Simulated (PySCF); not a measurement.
**Rn⁺: excitation energy**

Rn⁺ [Xe] 4f14 5d10 6s2 6p5 (2P) → Rn⁺ [Xe] 4f14 5d10 6s1 6p6 (2S), as a difference of total energies. Calculation: PySCF 2.14, in x2c-QZVPPall (16s10p9d6f1g, 142 functions); the spin-free X2C one-electron Hamiltonian (Gaussian nucleus). Correlated levels: valence: [Xe] 4f14 5d10 frozen; valence and next inner shell: [Kr] 4d10 4f14 frozen. The calculations carry no spin-orbit coupling.

```
                                method  excitation energy (cm⁻¹)
                                   UHF                    138590
                                   LDA                    118810
                                   PBE                    118680
                                  PBE0                    123830
                                r2SCAN                    122280
                                  ROHF                    138690
                         MP2 (valence)                    123690
                     SCS-MP2 (valence)                    121770
    MP2 (valence and next inner shell)                    117490
SCS-MP2 (valence and next inner shell)                    116370
```

A first-order spin-orbit estimate (lowest level to lowest level, LS coupling) adds 1.110 eV.
